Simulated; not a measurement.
Computed with an electronic-structure code on PBE0-D4/def2-TZVP structures; ΔE is electronic, products minus reactants. CCSD(T)/CBS adds triple-zeta CCSD(T) − MP2 to the extrapolated MP2 energy (def2 sets, frozen cores). This one scheme is used for every species. DFT in def2-TZVPP. For Ge outer-core shells are correlated without core-valence functions, which leaves a few kJ/mol of doubt a bond. Scalar relativity is left out up to krypton. One conformer a species, not always the lowest.

`C[BH][GeH2][CH3]` + `[AlH2][Cl]` → `[CH3][GeH2][AlH][Cl]` + `BC`  (formal exchange of groups at a Ge–B bond)

Problem. Is it downhill or uphill in electronic energy at CCSD(T)/CBS, and by how much? (Best estimate.)

Solution. The program gave: Downhill: ΔE = -36.3 kJ/mol.

Problem. What do these levels give: ωB97X-V, B2PLYP, CCSD/def2-TZVPP, CCSD(T)/def2-TZVPP, MP2/def2-QZVPP, MP2/CBS(def2)? (An estimate is asked.)

Solution. The program gave: ωB97X-V -36.2, B2PLYP -38.6, CCSD/def2-TZVPP -36.0, CCSD(T)/def2-TZVPP -36.0, MP2/def2-QZVPP -36.7, MP2/CBS(def2) -36.8 kJ/mol.

Largest T1 diagnostic among the species: 0.011.

Wall times of runs on species here (4 to 13 atoms): PBE0-D4/def2-TZVPP single point (4 runs), 0.5 to 4.2 s each; CCSD(T)/def2-TZVPP single point (4 runs), 0.85 s to 4.6 min each. They ran on 2 to 4 threads of Arm Neoverse V1 or Intel Xeon Platinum 8259CL (where recorded). Some hosts were shared with other jobs. The program was a development build.
